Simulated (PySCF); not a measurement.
## FrSe at UHF

Computed with UHF; Fr cc-pVTZ-X2C, Se cc-pVTZ-DK; spin-free X2C with a Gaussian nucleus (PySCF 2.14).

* state: ²Π (doublet), unpaired electrons π ↑
* bond length: 3.383 Å
* harmonic wavenumber: 115 cm⁻¹
* force constant: 0.455 mdyn/Å
* rotational constant Be: 0.02503 cm⁻¹
* anharmonicity ωexe: 0.245 cm⁻¹
* vibration–rotation constant αe: 7.62e-05 cm⁻¹
* well depth De to Fr + Se: 1.49 eV
* dissociation energy D0: 1.48 eV
* bond order (Mayer): 0.56
* dipole moment (positive dipole means Fr(−)Se(+)): -12.15 D

Spin–orbit coupling is left out, which matters for elements this heavy, above all for dissociation energies. Hartree–Fock leaves out correlation, which carries a large part of most bond energies and some tenths to 1 eV of ionisation energies. The state was picked by a PBE0 search and need not be the measured ground state.
